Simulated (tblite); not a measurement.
Level: GFN2-xTB in tblite, geometry and Hessian alike; calculated harmonic values, unscaled, isolated species. This tight-binding method is rough: wavenumbers can miss measured ones by several per cent, in bad cases by 10 to 20. Modes of hydrogen on phosphorus and silicon can be 10 to 20 % off. One conformer each. Open shells enter through the occupations alone, without spin polarisation, and single modes of such species can be off by tens of per cent. Thermal functions are those of the rigid rotor and harmonic oscillator, without mixing of conformers.

**Question.** Order these by their zero-point energy, highest first (kcal/mol).
A. `[NH]C(=O)C(F)(F)C(F)(F)F` [radical]
B. `CCO[SiH2]O[C@@H]1C[C@H](F)O1`
C. `P[SiH2]/N=C/C1=CC=NC=C1`
D. `[O]CS(=O)(=O)C(F)(F)F` [radical]
E. `C1S[C@H](CC1=O)[SiH3]`
F. `CO[C@@H](C(C)=O)[Si@@H](F)OC`

**Answer.** B (99.7), F (98.6), C (81.6), E (66.1), D (30.3), A (29.1).

```json
{"SMILES": "CCO[SiH2]O[C@@H]1C[C@H](F)O1", "atoms": "21", "mass (u)": "166.05", "symmetry number": "1", "modes under 300 cm⁻¹": "9", "ZPE (kcal/mol)": "99.7", "S translation (cal/(mol K))": "41.3", "S rotation": "30.5", "S vibration": "39.3", "S spin": "0.0", "S": "111.0", "Cp": "43.3"}
{"SMILES": "CO[C@@H](C(C)=O)[Si@@H](F)OC", "atoms": "21", "mass (u)": "166.05", "symmetry number": "1", "modes under 300 cm⁻¹": "12", "ZPE (kcal/mol)": "98.6", "S translation (cal/(mol K))": "41.3", "S rotation": "30.3", "S vibration": "48.4", "S spin": "0.0", "S": "119.9", "Cp": "47.9"}
{"SMILES": "P[SiH2]/N=C/c1ccncc1", "atoms": "19", "mass (u)": "168.03", "symmetry number": "1", "modes under 300 cm⁻¹": "8", "ZPE (kcal/mol)": "81.6", "S translation (cal/(mol K))": "41.3", "S rotation": "31.2", "S vibration": "37.9", "S spin": "0.0", "S": "110.4", "Cp": "43.8"}
{"SMILES": "O=C1CS[C@@H]([SiH3])C1", "atoms": "15", "mass (u)": "132.01", "symmetry number": "1", "modes under 300 cm⁻¹": "5", "ZPE (kcal/mol)": "66.1", "S translation (cal/(mol K))": "40.6", "S rotation": "28.7", "S vibration": "21.7", "S spin": "0.0", "S": "91.0", "Cp": "33.4"}
{"SMILES": "[O]CS(=O)(=O)C(F)(F)F", "atoms": "11", "mass (u)": "162.97", "symmetry number": "1", "modes under 300 cm⁻¹": "9", "ZPE (kcal/mol)": "30.3", "S translation (cal/(mol K))": "41.2", "S rotation": "29.1", "S vibration": "33.8", "S spin": "1.4", "S": "105.5", "Cp": "35.9"}
{"SMILES": "[NH]C(=O)C(F)(F)C(F)(F)F", "atoms": "11", "mass (u)": "162.00", "symmetry number": "1", "modes under 300 cm⁻¹": "6", "ZPE (kcal/mol)": "29.1", "S translation (cal/(mol K))": "41.2", "S rotation": "29.2", "S vibration": "29.4", "S spin": "1.4", "S": "101.2", "Cp": "35.3"}
```

Entropies and Cp are for 298.15 K and 1 bar.

Run times: 6 timed runs behind this (GFN2-xTB harmonic vibrations; inputs of 11 to 21 atoms) took 0.27 to 1.3 s of wall time each (median 0.91 s), on one thread of various Arm Neoverse and Intel Xeon processors. The hosts were shared with other jobs.
